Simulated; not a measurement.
Reaction (ligand exchange at the Si–Se bond): `C=N[SiH2][SeH]` + NH₃ → `C=N[SiH2]N` + H₂Se

Calculated with an electronic-structure code (gas phase, PBE0-D4/def2-TZVP geometries, no zero-point term in ΔE). CCSD(T)/CBS adds triple-zeta CCSD(T) − MP2 to the extrapolated MP2 energy (def2 sets, frozen cores). This one scheme is used for every species. For Se outer-core shells are correlated without core-valence functions, which leaves a few kJ/mol of doubt a bond. Scalar relativity is left out up to krypton. One conformer a species, not always the lowest.

```
         species  HF/def2-SVP energy (Eh)
`C=N[SiH2][SeH]`              -2783.56365
             NH₃                -56.14875
    `C=N[SiH2]N`               -439.00603
            H₂Se              -2400.70527
```

(1) Work out ΔE.

Largest T1 diagnostic among the species: 0.012.

Results:

(1) ΔE = (-439.00603) + (-2400.70527) − (-2783.56365) − (-56.14875) = 0.00110 Eh = +2.9 kJ/mol. CCSD(T)/CBS gives +18.6 kJ/mol.

At CCSD(T), def2-SVP lies −8.1 kJ/mol from the extrapolated value and def2-TZVPP −4.4 kJ/mol. The D4 term adds +4.9 kJ/mol with B3LYP and +2.7 kJ/mol with PBE0; it sums over pairs of atoms, weighted by their polarisabilities, and B3LYP, whose exchange is more repulsive, gets the larger term.

B3LYP here is the variant with VWN-RPA as its local correlation; programs differ in this.

Wall times of runs on species here (3 to 10 atoms): PBE0-D4/def2-TZVPP single point (4 runs), 0.46 to 2.7 s each; PBE0-D4/def2-TZVP vibrational analysis (4 runs), 4.5 s to 2.3 min each. They ran on 2 to 4 threads of various AMD EPYC, Arm Neoverse and Intel Xeon processors. The hosts were shared, and the program was a development build.
